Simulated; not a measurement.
What each rung costs, and what it gives

Saddle point of C$_{2}$H$_{6}$BClO, singlet (C₂H₆BClO ([CH3][O][B]([CH3])[Cl]) → CH₂BClO ([Cl][B]1[CH2][O]1) + CH₄; bonds formed: B1–C4, C2–H5; bonds broken: B1–C2, C4–H5), PBE0-D4/def2-TZVP structure:

```json
{"atom": "B1", "x (Å)": "0.1862", "y (Å)": "-0.6209", "z (Å)": "-0.0825"}
{"atom": "C2", "x (Å)": "0.6210", "y (Å)": "0.9309", "z (Å)": "-0.7930"}
{"atom": "O3", "x (Å)": "-1.1310", "y (Å)": "-1.0104", "z (Å)": "-0.3732"}
{"atom": "C4", "x (Å)": "-1.0177", "y (Å)": "-0.5804", "z (Å)": "0.9683"}
{"atom": "H5", "x (Å)": "0.1854", "y (Å)": "0.5373", "z (Å)": "0.4540"}
{"atom": "Cl6", "x (Å)": "1.6164", "y (Å)": "-1.6878", "z (Å)": "0.0158"}
{"atom": "H7", "x (Å)": "1.5622", "y (Å)": "1.3725", "z (Å)": "-0.4704"}
{"atom": "H8", "x (Å)": "-0.1674", "y (Å)": "1.6787", "z (Å)": "-0.8888"}
{"atom": "H9", "x (Å)": "0.7735", "y (Å)": "0.4756", "z (Å)": "-1.7737"}
{"atom": "H10", "x (Å)": "-1.6457", "y (Å)": "0.2731", "z (Å)": "1.2256"}
{"atom": "H11", "x (Å)": "-0.9830", "y (Å)": "-1.3685", "z (Å)": "1.7181"}
```

Barriers are electronic and count from the start structure reached by relaxing down the imaginary mode.

Program: an electronic-structure code. Basis: as named in each row. Cores are frozen in the correlated methods. B3LYP uses VWN-RPA correlation. Extrapolation: Hartree–Fock as exp(−7.88 √X), correlation as X^−2.97.

Times are rough, for one single point on 4 threads of a shared host (Arm Neoverse V1).

The estimate by CCSD(T) at an estimated basis limit (MP2 extrapolated from triple and quadruple zeta, plus CCSD(T) − MP2 in triple zeta) is 334.5 kJ/mol.

| method | basis | time (s) | barrier (kJ/mol) | method less estimate |
| --- | --- | --- | --- | --- |
| HF | STO-3G | under 1 | 574.9 | 240.4 |
| PBE-D4 | STO-3G | under 1 | 414.8 | 80.2 |
| SPW92 | def2-SVP | under 1 | 265.1 | -69.4 |
| B3LYP-D4 | 6-31G | under 1 | 386.1 | 51.6 |
| PBE-D4 | def2-SVP | under 1 | 284.1 | -50.4 |
| PBE0-D4 | def2-SVP | under 1 | 307.7 | -26.8 |
| SPW92 | def2-TZVPP | 1 | 268.9 | -65.6 |
| PBE-D4 | def2-TZVPP | 2 | 286.4 | -48.2 |
| BLYP-D4 | def2-TZVPP | 2 | 319.8 | -14.7 |
| B3LYP-D4 | def2-TZVPP | 3 | 335.4 | 0.9 |
| BHLYP-D4 | def2-TZVPP | 3 | 365.2 | 30.7 |
| PBE0-D4 | def2-TZVPP | 3 | 308.4 | -26.2 |
| CAM-B3LYP-D4 | def2-TZVPP | 3 | 342.8 | 8.2 |
| wB97M-V | def2-SVP | 4 | 326.7 | -7.9 |
| r2SCAN-D4 | def2-TZVPP | 4 | 307.3 | -27.2 |
| r2SCAN0-D4 | def2-TZVPP | 5 | 322.2 | -12.3 |
| CCSD(T) | def2-SVP | 5 | 342.1 | 7.6 |
| B2PLYP | def2-TZVPP | 6 | 337.0 | 2.5 |
| PBE-QIDH | def2-TZVPP | 6 | 323.9 | -10.6 |
| RPA on PBE | def2-TZVPP | 6 | 330.6 | -4.0 |
| wB97X-V | def2-TZVPP | 7 | 330.8 | -3.8 |
| wB97M-V | def2-TZVPP | 8 | 329.0 | -5.6 |
| B97M-V | def2-TZVPP | 9 | 320.1 | -14.4 |
| MP2 | def2-QZVPP | 23 | 320.2 | -14.4 |
| CCSD(T) | def2-TZVPP | 150 | 334.0 | -0.5 |

All methods are single points on the PBE0-D4 structures.

T1 diagnostic: at most 0.014.

Labels in which every atom is bracketed show which atoms are joined, not bond orders.
